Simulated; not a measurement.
Input (SVWN5/def2-TZVPD):

Input:
```yaml
crystal:
  periodic: [false, false, false]
  atoms:
    - {symbol: Hf, position_ang: [-0.00000000, -0.00000000, -0.20317062]}
    - {symbol: F, position_ang: [0.00000000, 0.00000000, 1.62536498]}
basis:
  gaussian:
    orbitals: def2-TZVPD
hamiltonian:
  xc: {name: SVWN5}
total_charge: 1
magnetization: {spin_polarized: true, initial_magnetization: 2}
output: {forces: true}
```

Output:

```
Functional definition: SVWN5
integrals: 0.02 GiB planned
564 factors; their error is unknown
mean field: 0.21 GiB planned
mean field evaluation 1: about -3973.1586 eV, gradient 8.5e1 eV
mean field evaluation 2: about -3609.6847 eV, gradient 2.0e2 eV
mean field evaluation 4: about -3995.2639 eV, gradient 1.3e1 eV
mean field evaluation 8: about -3996.0604 eV, gradient 2.3e-2 eV
mean field evaluation 16: about -3973.1586 eV, gradient 8.5e1 eV
mean field evaluation 32: about -3992.5404 eV, gradient 8.9e0 eV
mean field evaluation 64: about -3993.7808 eV, gradient 5.8e0 eV
mean field -3996.05305684 eV, -146.8522412168 hartree, gradient 1.5e-5 eV, S^2 2.002478; 7 other end points of the search recorded, 0 dependent functions left out
the calculation of the forces begins
reference -3996.05309504 eV, -146.8522426207 hartree; 11, 9 occupied and 72, 74 virtual orbitals, 564 factors
Total energy: -3996.05309504 eV, -146.8522426207 hartree
Atom 0 at    -0.000000    -0.000000    -0.203171 Å, force    -0.000000    -0.000000     0.724026 eV/Å
Atom 1 at     0.000000     0.000000     1.625365 Å, force     0.000000     0.000000    -0.724026 eV/Å
Dipole moment:     0.000000     0.000000    -0.742288 e Å
```

This is an excited triplet: at this geometry the singlet lies 0.18 eV lower at CCSD(T)/CBS(def2-TZVPPD,def2-QZVPPD).
